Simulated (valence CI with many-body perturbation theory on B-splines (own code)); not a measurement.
**Md XXIX: magnetic and hyperfine properties of the levels**

Computed by valence CI with perturbative core correlation (CI+MBPT): five valence electrons over a frozen Dirac-Fock core [Xe] 4f14, a basis of 7 s, 7 p, 8 d, 6 f, 4 g, 1 h functions for each j, with the one-electron correlation potential Σ1 (screened to all orders), the two-electron term Σ2, the three-electron term Σ3, Breit, model QED; selected single and double excitations, second order for the rest (own B-spline code, finite nucleus).

No measured spectrum was set against this ion. As an estimate, large intervals hold to a few tenths of a per cent, small ones and those within an open d or f shell to about a per cent. Only levels of the ground parity were solved; by the run's estimate the other parity begins above the list, which can be wrong where configurations are misplaced.

A/g_I is the dipole constant over the nuclear g factor μ/I (μ in nuclear magnetons, uniformly magnetised nucleus), B/Q the quadrupole constant per barn. Both hold the static response of the core; the bare values leave it out. Large factors of s and p1/2 electrons are usually good to 5 to 10 %; those of open d and f shells near neutrality can be off by tens of per cent, and small factors of p3/2, d and f electrons come from cancelling terms and can be off by a factor of two or in sign, in half-filled shells by more. B is blank for J = 1/2, where it vanishes, and for nearly pure S terms. Energies count from the lowest level.

Levels are named by their leading jj configuration (3d3/2^4 stands for four electrons in 3d with j = 3/2), which in mixed levels can hold well under half, so a name can repeat and another be missing. Letters in brackets count levels of one name in rising energy.

```
                      Level  E (eV)      g  A/g_I (MHz)  A/g_I bare  B/Q (MHz/b)  B/Q bare
      (5d3/2^4 5d5/2) J=5/2   0.000  1.280         4550        7000        15400     13600
(5d3/2^3 5d5/2^2) J=5/2 [a]  16.209  1.343         1220        3780         5140      4420
(5d3/2^3 5d5/2^2) J=7/2 [a]  19.318  1.174         6670        8120        19600     17800
(5d3/2^3 5d5/2^2) J=3/2 [a]  19.696  1.153         9140       10900        14600     13300
   (5d3/2^3 5d5/2^2) J=11/2  20.090  1.105         9780       11000        -2880     -3150
    (5d3/2^3 5d5/2^2) J=9/2  21.178  1.139         8340        9710        18000     16300
(5d3/2^3 5d5/2^2) J=5/2 [b]  22.011  1.130         8840       10200        -1110      -892
    (5d3/2^3 5d5/2^2) J=1/2  22.857  1.763       -11500       -6090                       
(5d3/2^3 5d5/2^2) J=7/2 [b]  23.157  1.070        11200       12200       -21500    -19500
(5d3/2^3 5d5/2^2) J=3/2 [b]  27.522  0.799        20200       19500       -19700    -18000
(5d3/2^2 5d5/2^3) J=5/2 [a]  35.313  1.325          416        2560          888       811
(5d3/2^2 5d5/2^3) J=7/2 [a]  37.605  1.216         5280        7010         -582      -535
   (5d3/2^2 5d5/2^3) J=11/2  38.123  1.097         9630       10700          221       218
(5d3/2^2 5d5/2^3) J=9/2 [a]  38.457  1.148         7790        9140        -1720     -1570
(5d3/2^2 5d5/2^3) J=1/2 [a]  39.235  0.459        34200       31900                       
   (5d3/2^2 5d5/2^3) J=13/2  39.783  1.074        10600       11600        -30.0     -5.01
(5d3/2^2 5d5/2^3) J=3/2 [a]  39.923  1.171         7350        8920         72.4      4.44
(5d3/2^2 5d5/2^3) J=5/2 [b]  40.121  1.020        12500       13100        -1880     -1640
(5d3/2^2 5d5/2^3) J=9/2 [b]  41.856  1.110         9230       10400          541       506
(5d3/2^2 5d5/2^3) J=7/2 [b]  42.280  0.990        13800       14300         -605      -512
(5d3/2^2 5d5/2^3) J=5/2 [c]  42.571  1.056        11200       12000         1500      1300
(5d3/2^2 5d5/2^3) J=3/2 [b]  42.711  0.866        18100       17800         1450      1380
(5d3/2^2 5d5/2^3) J=1/2 [b]  44.199  1.760       -13700       -8670                       
(5d3/2^2 5d5/2^3) J=7/2 [c]  44.525  1.037        12100       12900          405       343
(5d3/2^2 5d5/2^3) J=9/2 [c]  46.660  1.106         9380       10500         4720      4420
(5d3/2^2 5d5/2^3) J=3/2 [c]  50.036  1.188         6530        8150        -3840     -3540
(5d3/2^2 5d5/2^3) J=5/2 [d]  51.212  1.189         6500        8130         3490      3280
  (5d3/2 5d5/2^4) J=5/2 [a]  57.271  1.245         2940        4560        -6210     -5450
  (5d3/2 5d5/2^4) J=7/2 [a]  59.671  1.190         6320        7920       -21400    -19500
  (5d3/2 5d5/2^4) J=3/2 [a]  60.273  1.008        11500       11800       -15200    -13800
     (5d3/2 5d5/2^4) J=11/2  60.485  1.077        10300       11200         2650      2960
      (5d3/2 5d5/2^4) J=9/2  61.939  1.120         8690        9840       -21500    -19500
  (5d3/2 5d5/2^4) J=5/2 [b]  63.034  1.114         8930       10100         3160      2840
  (5d3/2 5d5/2^4) J=7/2 [b]  63.800  1.020        12200       12700        24100     22000
      (5d3/2 5d5/2^4) J=1/2  65.323  1.344        -5140       -3980                       
  (5d3/2 5d5/2^4) J=3/2 [b]  69.636  0.861        19300       19200        22700     20700
            (5d5/2^5) J=5/2  81.370  1.161         6510        7740       -20500    -18400
```

The calculation behind this took 5.6 min of wall time on one thread of Arm Neoverse V1. The host was shared with other jobs.
